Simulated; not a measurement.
Program: an electronic-structure code. Geometries: PBE0-D4/def2-TZVP. ΔE: electronic, gas phase. CCSD(T)/CBS is the MP2 limit (def2-TZVPP, def2-QZVPP) plus CCSD(T) − MP2 in def2-TZVPP, frozen cores. Functionals use def2-TZVPP. B3LYP here is the variant with VWN-RPA as its local correlation; programs differ in this. HSE06 is defined as in plane-wave codes. Elements past krypton have def2 core potentials. For Cd outer-core shells are correlated without core-valence functions, which leaves a few kJ/mol of doubt a bond. Each species was taken in one conformer, which may not be the lowest.

Reaction (ligand exchange at the Si–O bond): `[SiH3][O][Cd][Cl]` + `FCS` → `FCS[SiH3]` + `[OH][Cd][Cl]`

```tsv
level	ΔE (kcal/mol)	difference from CCSD(T)/CBS
LDA (SPW92)	9.0	-3.5
PBE-D4	8.3	-4.2
BLYP-D4	11.2	-1.3
r2SCAN-D4	11.5	-1.0
B97M-V	12.8	0.3
PBE0-D4	10.4	-2.1
B3LYP-D4	12.7	0.2
r2SCANh-D4	12.0	-0.5
r2SCAN0-D4	12.6	0.1
HSE06-D4	10.3	-2.2
BHLYP-D4	15.3	2.8
CAM-B3LYP-D4	14.5	2.0
ωB97X-V	13.1	0.6
ωB97M-V	12.9	0.4
B2PLYP	13.9	1.4
PBE-QIDH	12.8	0.3
revPBE	8.8	-3.7
BLYP	12.1	-0.4
r2SCAN	11.6	-0.9
PBE0	10.7	-1.8
B3LYP	13.4	0.9
r2SCANh	12.1	-0.4
r2SCAN0	12.7	0.2
HSE06	10.7	-1.8
BHLYP	15.8	3.3
CAM-B3LYP	14.9	2.4
LC-ωPBE	12.8	0.3
RPA@PBE/def2-TZVPP	14.6	2.1
HF/def2-SVP	19.1	6.6
MP2/def2-SVP	15.6	3.1
CCSD(T)/def2-SVP	15.5	3.0
HF/def2-TZVPP	19.3	6.8
MP2/def2-TZVPP	13.5	1.0
SCS-MP2/def2-TZVPP	15.0	2.5
CCSD/def2-TZVPP	15.0	2.5
CCSD(T)/def2-TZVPP	14.1	1.6
HF/def2-QZVPP	19.5	7.0
SCS-MP2/def2-QZVPP	14.2	1.7
MP2/CBS(def2)	12.0	-0.5
CCSD/CBS(def2)	13.4	0.9
CCSD(T)/CBS	12.5	0
```

Largest T1 diagnostic among the species: 0.015.

From PBE to PBE0 (25 % exact exchange), in def2-TZVPP and without D4, ΔE moves by +2.0 kcal/mol. In def2-TZVPP, CCSD(T) changes the Hartree–Fock value by −5.2 kcal/mol (the triples alone add −0.9 kcal/mol) and MP2 changes it by −5.8 kcal/mol. Leaving LDA and LC-ωPBE aside and taking each functional with its dispersion term where it has one, the values, not all of them listed here, spread over 7.4 kcal/mol, from revPBE-D4 to BHLYP-D4.

CCSD(T)/CBS has its own doubt, a few kJ/mol and more with outer-core shells, so smaller differences from it don't rank the levels.

Wall times of runs on species here (4 to 9 atoms): BLYP-D4/def2-TZVPP single point (4 runs), 1.1 to 2.7 s each; PBE0-D4/def2-TZVPP single point (4 runs), 1.4 to 3.9 s each; CAM-B3LYP-D4/def2-TZVPP single point (4 runs), 1.5 to 4.2 s each; r2SCANh-D4/def2-TZVPP single point (4 runs), 2.6 to 7 s each; wB97M-V/def2-TZVPP single point (4 runs), 5.5 to 15 s each; PBE0-D4/def2-TZVP vibrational analysis (4 runs), 23 s to 2.3 min each. They ran on 2 to 4 threads of Arm Neoverse V1 (where recorded). Some hosts were shared, so the times are rough. The program was a development build.
